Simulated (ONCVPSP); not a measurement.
# What one change does to a pseudopotential (mendelevium (Md), ONCV)

ONCVPSP 4.0.1 input, shortened (lines: element, Z, core and valence counts, functional; n l f; lmax; l rc ep ncon nbas qcut; lloc lpopt rc5 dvloc0; l nproj debl; icmod fcfact rcfact), PBEsol, scalar-relativistic:

```
  Md 101.00   13    4  -116133      upf
    1    0    2.00
    2    0    2.00
    2    1    6.00
    3    0    2.00
    3    1    6.00
    3    2   10.00
    4    0    2.00
    4    1    6.00
    4    2   10.00
    4    3   14.00
    5    0    2.00
    5    1    6.00
    5    2   10.00
    5    3   13.00
    6    0    2.00
    6    1    6.00
    7    0    1.00
    3
    0    2.00    0.00    4    8    7.10
    1    2.55    0.00    4    7    6.40
    2    2.00    0.33    3    7    5.30
    3    1.00    0.00    3    6   12.20
    4    3    1.00   -1.00
    0    2    3.00
    1    1    1.80
    2    2    3.10
    3    1    1.90
    3    5.50    1.45
```

In the d channel the program set the typed energies aside and used 0.050, 3.150 Ha.

Change: local potential polynomial inside 1.00 bohr (lpopt 3, dvloc0 6.5 Ha).

Cutoffs: the cutoffs (Ha) at which the residual kinetic energy of the hardest occupied pseudo-wave falls to 1 and 0.1 mHa per electron; they do not see the model core or the augmentation charge, which bear on the density cutoff. Errors are all-electron minus pseudo energies relative to the spin-unpolarised reference configuration.

Q: Predict the effect on cutoff, ghosts and configuration errors.

A: The potential gets neither clearly harder nor softer (77 Ha and 169 Ha → 77 Ha and 169 Ha); both files keep a bound ghost (p, s); of the 4 tests that both files solve, the error grows in 2 and shrinks in 0 by more than 15 % and 0.3 meV (median size 11.1 → 109.8 meV).

| quantity | base | changed |
| --- | --- | --- |
| cutoff, loose | 77 Ha | 77 Ha |
| cutoff, tight | 169 Ha | 169 Ha |
| bound ghosts | s, p | s, p |
| GHOST(+) flags under 300 eV | d at 139.5 eV | d at 193.2 eV |
| error for 5f13 6s2 6p6 7s2, meV [ΔE -6.83 eV] | +5.1 | +5.2 |
| error for 5f13 6s2 6p6 7s0, meV [ΔE 12.69 eV] | -9.3 | -9.2 |
| error for 5f12 6s2 6p6 7s0, meV [ΔE 40.67 eV] | -13 | +212 |
| error for 5f12 6s2 6p6 7s2, meV [ΔE 4.95 eV] | +16 | +210 |
| s: phases at 2.02 bohr within 0.05 rad from the reference energy up to (Ha; the scan ends near 5) | to the end of the scan | to the end of the scan |
| p: phases at 2.59 bohr within 0.05 rad from the reference energy up to (Ha; the scan ends near 5) | 0.3 | -0.6 |
| d: phases at 2.02 bohr within 0.05 rad from the reference energy up to (Ha; the scan ends near 5) | 4.2 | 4.4 |
| f: phases at 1.02 bohr within 0.05 rad from the reference energy up to (Ha; the scan ends near 5) | to the end of the scan | to the end of the scan |
| rms error of d²Exc/dni dnj with the model core, mHa | 1.39 | 1.39 |

 A true bound ghost makes a file unfit for plane-wave use even where its test errors are small: the radial tests pick states by their node count and pass the ghost by.

Of two timed runs behind this, the shorter took 6.2 s of wall time and the longer 7.1 s, on one thread (processor not recorded).
